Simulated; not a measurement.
CH6BClSi: which of these isomers lies lowest?

2 of its isomers, all singlets with charge 0: A = `C[SiH2]BCl`; B = `CB([SiH3])Cl`.

Shapes, held fixed at every level: PBE0-D4/def2-TZVP. Flexible molecules stand in one conformer, not always the lowest. Programs: an electronic-structure code.

Electronic energies in kJ/mol, without zero-point or thermal terms.

Problem. Which isomer should be the most stable, and roughly by how much?

Solution. B < A in rising energy, over a span of 13 kJ/mol, by CCSD(T)/CBS estimate. All levels agree on that. The B − A difference spans -22.8 to -13.4 kJ/mol over the levels. The CBS estimate extrapolates MP2 from def2-TZVPP and def2-QZVPP and adds CCSD(T) − MP2 in the triple-zeta set, cores frozen.

| level | kind | B − A |
| --- | --- | --- |
| HF/def2-SVP | Hartree–Fock | -18.8 |
| SPW92/def2-TZVPP | LDA | -22.8 |
| BHLYP-D4/def2-TZVPP | global hybrid | -14.7 |
| r2SCAN0-D4/def2-TZVPP | global hybrid | -16.1 |
| B2PLYP/def2-TZVPP | double hybrid | -14.4 |
| CCSD/def2-SVP | coupled cluster or CI | -21.7 |
| CCSD(T)/def2-TZVPP | coupled cluster or CI | -13.6 |
| CCSD(T)/CBS estimate | coupled cluster or CI | -13.4 |

Timing: 14 of the runs behind this (inputs of 10 atoms) needed 1 s to 7.9 min of wall time each (median 5.8 s), on 2 threads of Intel Xeon Platinum 8581C (where recorded). Some hosts were shared with other jobs. The program was a development build.
